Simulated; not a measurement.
Reactions of CH5O3V (`[CH3][V](=[O])([OH])[OH]`).

Gas-phase electronic energies from the program, PBE0-D4/def2-TZVP geometries. CBS: MP2 limit from def2 TZ/QZ plus the TZ coupled-cluster correction, frozen cores. This one scheme is used for every species. DFT in def2-TZVPP. For V outer-core shells are correlated without core-valence functions, which leaves a few kJ/mol of doubt a bond. Scalar relativity is left out up to krypton. One conformer a species, not always the lowest.

```csv
reaction,HF/CBS(def2) (kJ/mol),B2PLYP (kJ/mol),MP2/CBS(def2) (kJ/mol)
`[CH3][V](=[O])([OH])[OH]` + H–F → `[CH3][V](=[O])([OH])[F]` + H₂O,-53,-44,-33
`[CH3][V](=[O])([OH])[OH]` + NH₃ → `[NH2][V](=[O])([OH])[OH]` + CH₄,-71,-95,-95
`[CH3][V](=[O])([OH])[OH]` + HCl → `[O]=[V]([OH])([OH])[Cl]` + CH₄,-161,-194,-202
`[CH3][V](=[O])([OH])[OH]` + H–F → `[O]=[V]([OH])([OH])[F]` + CH₄,-177,-193,-173
`[CH3][V](=[O])([OH])[OH]` + H₂O → `[O]=[V]([OH])([OH])[OH]` + CH₄,-138,-160,-149
`[CH3][V](=[O])([OH])[OH]` + CH₃OH → `C[O][V](=[O])([OH])[OH]` + CH₄,-137,-169,-167
```

Problem. Give the CCSD(T)/CBS values in the same order. (Best estimate.)

Solution. Computed: -38, -80, -168, -165, -139, -151 kJ/mol.

Largest T1 diagnostic: 0.033, for `[NH2][V](=[O])([OH])[OH]`, so its coupled-cluster energy is less sure.

Wall-clock times of runs on species here: PBE0-D4/def2-TZVP vibrational analysis (13 runs), 0.8 s to 3.3 min each. They ran on 2 to 4 threads of various AMD EPYC, Arm Neoverse and Intel Xeon processors (where recorded), plus one NVIDIA H100 GPU for one of the runs. Some shared hosts and GPUs; development build.
